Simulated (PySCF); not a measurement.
BiF3, singlet, geometry from GFN2-xTB (such geometries of metal compounds can be far from the true shape) (core potentials on Bi); PySCF with B3LYP/def2-SVP, IEF-PCM(dimethylsulfoxide).

Input for PySCF:
```python
from pyscf import gto, scf, dft, solvent

mol = gto.Mole()
mol.atom = '''
    Bi    0.005293   -0.004403    0.272944
    F    -1.346022   -1.027434   -0.830057
    F    -0.252491    1.685405   -0.807497
    F     1.549699   -0.617361   -0.879597
'''
mol.basis = 'def2-svp'
mol.ecp = {'Bi': 'def2-svp'}
mol.charge = 0
mol.spin = 0
mol.verbose = 4
mol.build()

mf = dft.RKS(mol)
mf.xc = 'b3lyp'
mf = mf.PCM()
mf.with_solvent.method = 'IEF-PCM'
mf.with_solvent.eps = 46.826
mf.kernel()
mf.analyze()
```

Task: Predict the main parts of the log of this PySCF run.

Result: 
```
PySCF version 2.14.0

[INPUT] verbose = 4
[INPUT] num. atoms = 4
[INPUT] num. electrons = 50
[INPUT] charge = 0
[INPUT] spin (= nelec alpha-beta = 2S) = 0
[INPUT] symmetry False subgroup None
[INPUT] Mole.unit = angstrom
[INPUT] Symbol           X                Y                Z      unit          X                Y                Z       unit  Magmom
[...]
nuclear repulsion = 206.468350940353
number of shells = 28
number of NR pGTOs = 133
number of NR cGTOs = 68
basis = def2-svp
ecp = {'Bi': 'def2-svp'}

******** <class 'pyscf.solvent._attach_solvent.PCMRKS'> ********
method = PCMRKS
initial guess = minao
damping factor = 0
level_shift factor = 0
DIIS = <class 'pyscf.scf.diis.CDIIS'>
diis_start_cycle = 1
diis_space = 8
diis_damp = 0
SCF conv_tol = 1e-09
SCF conv_tol_grad = None
SCF max_cycles = 50
direct_scf = True
direct_scf_tol = 1e-13
XC library pyscf.dft.libxc version 7.1.2
    S. Lehtola, C. Steigemann, M. J. T. Oliveira, and M. A. L. Marques,  SoftwareX 7, 1–5 (2018)
XC functionals = b3lyp
    P. J. Stephens, F. J. Devlin, C. F. Chabalowski, and M. J. Frisch,  J. Phys. Chem. 98, 11623 (1994)
radial grids:
    Treutler-Ahlrichs [JCP 102, 346 (1995); DOI:10.1063/1.469408] (M4) radial grids

becke partition: Becke, JCP 88, 2547 (1988); DOI:10.1063/1.454033
pruning grids: <function nwchem_prune>
grids dens level: 3
symmetrized grids: False
atomic radii adjust function: <function treutler_atomic_radii_adjust>
small_rho_cutoff = 0
******** <class 'pyscf.solvent.pcm.PCM'> (In testing) ********

WARN: PCM is an experimental feature. It is still in testing.
Features and APIs may be changed in the future.

lebedev_order = 29 (302 grids per sphere)
eps = 46.826
frozen = False
Set gradient conv threshold to 3.16228e-05
Initial guess from minao.
tot grids = 66232
PCM E_diel = -0.241877901281102
Solvent Energy = -0.241877901281102
init E= -487.609476420779
[...]
PCM E_diel = -0.0154835639387987
Solvent Energy = -0.0154835639387987
cycle= 1 E= -513.593789478035  delta_E=  -26  |g|= 1.56  |ddm|= 12.9
[...]
PCM E_diel = -0.0305723148035114
Solvent Energy = -0.0305723148035114
cycle= 2 E= -513.922192437331  delta_E= -0.328  |g|= 0.913  |ddm|= 4.57
[...]
PCM E_diel = -0.0260690969518457
Solvent Energy = -0.0260690969518457
cycle= 3 E= -514.073147811895  delta_E= -0.151  |g|= 0.0813  |ddm|= 1.55
[...]
PCM E_diel = -0.029212461380646
Solvent Energy = -0.029212461380646
cycle= 4 E= -514.073060781085  delta_E= 8.7e-05  |g|= 0.0859  |ddm|= 0.118
[...]
PCM E_diel = -0.027154147706017
Solvent Energy = -0.027154147706017
cycle= 5 E= -514.074296774132  delta_E= -0.00124  |g|= 0.00485  |ddm|= 0.0585
[...]
PCM E_diel = -0.0273165880868564
Solvent Energy = -0.0273165880868564
cycle= 6 E= -514.074301618083  delta_E= -4.84e-06  |g|= 0.000328  |ddm|= 0.00531
[...]
PCM E_diel = -0.027325625645924
Solvent Energy = -0.027325625645924
cycle= 7 E= -514.074301644191  delta_E= -2.61e-08  |g|= 9.66e-05  |ddm|= 0.000453
[...]
PCM E_diel = -0.0273237461105896
Solvent Energy = -0.0273237461105896
cycle= 8 E= -514.074301645242  delta_E= -1.05e-09  |g|= 7.26e-05  |ddm|= 0.000118
[...]
PCM E_diel = -0.0273231689602467
Solvent Energy = -0.0273231689602467
cycle= 9 E= -514.074301646155  delta_E= -9.13e-10  |g|= 4.68e-06  |ddm|= 5.45e-05
[...]
PCM E_diel = -0.0273234799397645
Solvent Energy = -0.0273234799397645
Extra cycle  E= -514.074301646149  delta_E= 5.23e-12  |g|= 7.28e-06  |ddm|= 1.09e-05
converged SCF energy = -514.074301646149
**** SCF Summaries ****
Total Energy =                        -514.074301646149479
Nuclear Repulsion Energy =             206.468350940352650
One-electron Energy =                -1204.076524259605549
Two-electron Energy =                  483.561195153043229
Two-electron Coulomb Energy =          532.341723019661458
DFT Exchange-Correlation Energy =      -48.780527866618215
HOMO-LUMO gap [eV] =                     7.904994642541407
**** MO energy ****
[...]
Dipole moment(X, Y, Z, Debye):  0.13116, -0.10930,  6.75382
```
